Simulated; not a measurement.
`[SiH3][SiH2][S][GeH3]` + `COB(O)S` → `COB(S)O[SiH3]` + `[SiH3][S][GeH3]`  (cleavage of the Si–Si bond)

Calculated with an electronic-structure code (gas phase, PBE0-D4/def2-TZVP geometries, no zero-point term in ΔE). CCSD(T)/CBS is the MP2 limit (def2-TZVPP, def2-QZVPP) plus CCSD(T) − MP2 in def2-TZVPP, frozen cores. This one scheme is used for every species. DFT in def2-TZVPP. B3LYP here is the variant with VWN-RPA as its local correlation; programs differ in this. For Ge outer-core shells are correlated without core-valence functions, which leaves a few kJ/mol of doubt a bond. Scalar relativity is left out up to krypton. Each species was taken in one conformer, which may not be the lowest.

```csv
level,ΔE (kJ/mol),difference from CCSD(T)/CBS
PBE-D4,-57.6,25.5
r2SCAN-D4,-76.6,6.5
ωB97X-V,-81.5,1.6
PBE,-59.2,23.9
B3LYP,-86.7,-3.6
HF/def2-TZVPP,-111.4,-28.3
MP2/def2-TZVPP,-89.7,-6.6
SCS-MP2/def2-TZVPP,-95.4,-12.3
SCS-MP2/def2-QZVPP,-95.8,-12.7
HF/CBS(def2),-114.1,-31.0
CCSD(T)/CBS,-83.1,0
```

Largest T1 diagnostic among the species: 0.012.

In def2-TZVPP, CCSD(T) changes the Hartree–Fock value by +27.8 kJ/mol (the triples alone add +3.7 kJ/mol) and MP2 changes it by +21.7 kJ/mol. From PBE to PBE0 (25 % exact exchange), in def2-TZVPP and without D4, ΔE moves by −7.5 kJ/mol.

CCSD(T)/CBS has its own doubt, a few kJ/mol and more with outer-core shells, so smaller differences from it don't rank the levels.

Wall-clock times of runs on species here (9 to 13 atoms): PBE-D4/def2-TZVPP single point (4 runs), 3 to 3.7 s each on 2 to 4 threads, plus one NVIDIA H100 GPU for one of the runs; PBE0-D4/def2-TZVP vibrational analysis, 2.2 min on 2 threads. They ran on AMD EPYC 7R13 or Arm Neoverse V2 (where recorded). Some hosts and some GPUs were shared, and the program was a development build.
